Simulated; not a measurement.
Valence configurations of U I (all share [Rn]). Calculated with a radial shooting solver on a logarithmic mesh with Libxc functionals: scalar-relativistic Kohn-Sham, r2SCAN, spin-polarised, spherical densities, finite nucleus; open shells are filled with parallel spins first (spin-orbit coupling, left out, can overturn this in heavy ions); meta-GGA in the generalised Kohn-Sham scheme; Fermi nuclear charge, rms radius 5.8571 fm. Energies are relative to 5f3 6d1 7s2; eigenvalues in eV for spin up.

valence,E (eV),moment (Bohr magnetons),e(5f),e(6d),e(7p),e(7s)
5f4 7s2,-0.449,4,-1.398,-,-,-3.986
5f3 6d1 7s2,0.000,4,-4.002,-2.744,-,-4.587
5f3 6d2 7s1,0.405,6,-2.857,-2.352,-,-4.545
5f4 6d1 7s1,0.630,6,-0.662,-1.634,-,-4.069
5f2.5 6d2 7s1.5,1.100,5,-4.799,-3.042,-,-4.885
5f3 6d1 7s1 7p1,1.871,6,-5.153,-3.820,-2.124,-5.731
5f2 6d2 7s2,2.218,4,-6.831,-3.734,-,-5.114
5f2 6d2 7s1 7p1,4.165,6,-7.999,-4.830,-2.205,-6.260
5f1.5 6d2 7s1 7p1.5,7.656,6,-10.767,-6.132,-2.691,-7.081

NIST lists [Rn] 5f3 6d1 7s2 as the ground configuration; this level of theory puts 5f4 7s2 lower, by 0.449 eV. The energies are those of spherical high-spin densities, not of single terms. No valid solution was reached for [Rn] 5f5 6d1.

Time and hardware: 10 timed runs behind this (1 unconverged or failed) lasted 0.37 to 3.6 s of wall time each (median 0.39 s), on one thread of Arm Neoverse N1. The hosts were shared with other jobs, which can slow a run.
